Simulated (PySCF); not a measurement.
Ga(H)(Br)(OMe) (CH₄BrGaO), SMILES C[O][GaH][Br]. Heavy atoms are numbered as in [GaH:1]([Br:3])[O:4][CH3:5]. Hydrogens are named by the atom that carries them.

Coordinates come from a PBE0-D3(BJ)/def2-SVP optimisation. The values are those of a single conformer.

All values below come from PBE/def2-TZVP in PySCF.

ESP charges are fitted to the potential on shells at 1.4 to 2.0 van der Waals radii. Atomic charges (e), one atom of each kind:

```
atom       meta-Löwdin    IAO  ESP fit  Mulliken
---------  -----------  -----  -------  --------
Ga1 (GaH)         0.59   0.68     0.57      0.43
H on Ga1         -0.03  -0.10    -0.11     -0.02
Br3              -0.25  -0.24    -0.24     -0.26
O4               -0.51  -0.54    -0.38     -0.30
C5 (CH3)         -0.13  -0.21     0.00     -0.20
H on C5           0.11   0.14     0.06      0.12
```
